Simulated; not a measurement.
Values are calculated unless marked as measured or tabulated.
All-electron atom: Zr2+ in [Kr] 4d2 (the NIST ground configuration). Code: a radial shooting solver on a logarithmic mesh with Libxc functionals. Model: scalar-relativistic Kohn-Sham, PBE, spin-polarised, spherical densities, point nucleus; open shells are filled with parallel spins first (spin-orbit coupling, left out, can overturn this in heavy ions).

Radial electron density D(r) = 4 pi r^2 rho(r):

r (bohr)  D(r) (e/bohr)   spin D(r)
0.001677          1.782  -0.0000402
0.002219          2.915  -0.0000657
0.00296           4.765   -0.000107
0.003947          7.637   -0.000172
0.005223          11.78   -0.000264
0.006966          17.78   -0.000398
0.009291          25.62   -0.000574
0.01229           34.48   -0.000778
0.0164            43.30    -0.00101
0.02187           49.24    -0.00125
0.02917           49.89    -0.00160
0.03859           45.89    -0.00221
0.05147           42.29    -0.00304
0.06865           46.25    -0.00211
0.09083           56.65     0.00712
0.1211            61.38      0.0382
0.1616            50.66       0.101
0.2138            38.11       0.174
0.2852            40.48       0.206
0.3803            45.65       0.140
0.5032            33.87      0.0226
0.6712            15.95      0.0212
0.8952            9.566       0.330
1.184             9.103       0.848
1.58              6.018        1.14
2.107             2.373       0.895
2.788            0.6737       0.445
3.718            0.1441       0.130
4.959           0.01951      0.0193
6.562          0.001181     0.00118

D(r) has 3 maxima, at r = 0.0261, 0.115, 0.368 bohr, and minima at 0.0527, 0.235 bohr, inside which lie 2.04, 11.07 electrons.

Run time: the run behind this needed 0.27 s of wall time on one thread (processor not recorded).
